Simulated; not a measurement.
Consider the formal exchange of groups at the Al–H bond: `CC(C)[NH][AlH2]` + `FC1=CCC1(F)F` → `CC(C)[NH][AlH][F]` + `FC1(F)C=CC1`.

Program: an electronic-structure code. Geometries: PBE0-D4/def2-TZVP. ΔE: electronic, gas phase. CBS: MP2 limit from def2 TZ/QZ plus the TZ coupled-cluster correction, frozen cores. DFT in def2-TZVPP. B3LYP here is the variant with VWN-RPA as its local correlation; programs differ in this. One conformer a species, not always the lowest.

Task: Is it downhill or uphill in electronic energy at CCSD(T)/CBS, and by how much? (Best estimate.)

Result: Computed: Downhill: ΔE = -272.8 kJ/mol.

Task: What do these levels give: PBE0-D4, B3LYP-D4, ωB97X-V, ωB97M-V, PBE0, B3LYP, HF/def2-TZVPP, MP2/def2-TZVPP, CCSD/def2-TZVPP, CCSD(T)/def2-TZVPP, MP2/CBS(def2), CCSD/CBS(def2)? (An estimate is asked.)

Result: The calculation gave: PBE0-D4 -250.1, B3LYP-D4 -258.6, ωB97X-V -255.7, ωB97M-V -259.7, PBE0 -250.8, B3LYP -259.9, HF/def2-TZVPP -268.1, MP2/def2-TZVPP -276.5, CCSD/def2-TZVPP -267.7, CCSD(T)/def2-TZVPP -265.0, MP2/CBS(def2) -284.2, CCSD/CBS(def2) -275.5 kJ/mol.

Largest T1 diagnostic among the species: 0.012.

From PBE to PBE0 (25 % exact exchange), in def2-TZVPP and without D4, ΔE moves by −7.6 kJ/mol.

Wall-clock times of runs on species here: CCSD(T)/def2-TZVPP single point (4 runs), 22 s to 17 min each. They ran on 2 to 4 threads of AMD EPYC 7R13 or Arm Neoverse V1 (where recorded), plus one NVIDIA H100 GPU for one of the runs. Some shared hosts and GPUs; development build.
